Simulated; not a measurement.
The gradient vanishes at this geometry of ZnBr2 (point group D∞h).

```xyz
3

Zn     0.0000     0.0000     0.0000
Br    -0.2947     1.5510    -1.5823
Br     0.2947    -1.5510     1.5823
```
Charge 0, spin multiplicity 1.

Question: A frequency calculation with PBE/def2-TZVP, restricted as run follows. What does it show?

Answer: Minimum. Modes (cm⁻¹): 80, 80, 210, 390.
